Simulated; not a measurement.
The gradient vanishes at this geometry of C2H6AlF, reached from a start meant as Al(Me)2F (point group C2v).

```xyz
10

Al     0.0000    -0.5134     0.0000
C      1.7302     0.3044     0.0000
H      2.6952     0.7728     0.0000
H      1.7929    -0.7849     0.0000
H      0.9355     1.0501     0.0000
C     -1.7303     0.3040     0.0000
H     -2.6953     0.7722     0.0000
H     -1.7928    -0.7853     0.0000
H     -0.9357     1.0499     0.0000
F      0.0002    -2.1698     0.0000
```
Charge 0, spin multiplicity 1.

A frequency calculation with frozen-core MP2/def2-TZVP, restricted follows. What does it show?

Saddle of order 5. Vibrational wavenumbers (cm⁻¹): 1479i, 1324i, 266i, 223i, 199i, 273, 274, 282, 331, 617, 667, 700 (the lowest ones). The lowest imaginary mode moves mainly H5, H9, H8, H4. Stepping along it and relaxing lowers the energy by 126.2 kcal/mol: it rearranges (lost Al1–H4, Al1–H5, Al1–H8, Al1–H9), SMILES [CH3][Al]([CH3])[F], and the point group is then C2 (very flat minimum (lowest mode 13 cm⁻¹; its symmetry is not resolved)).  The drop is so large because the starting geometry is entirely flat, with both methyl carbons planar four-coordinate; they become tetrahedral on the way.
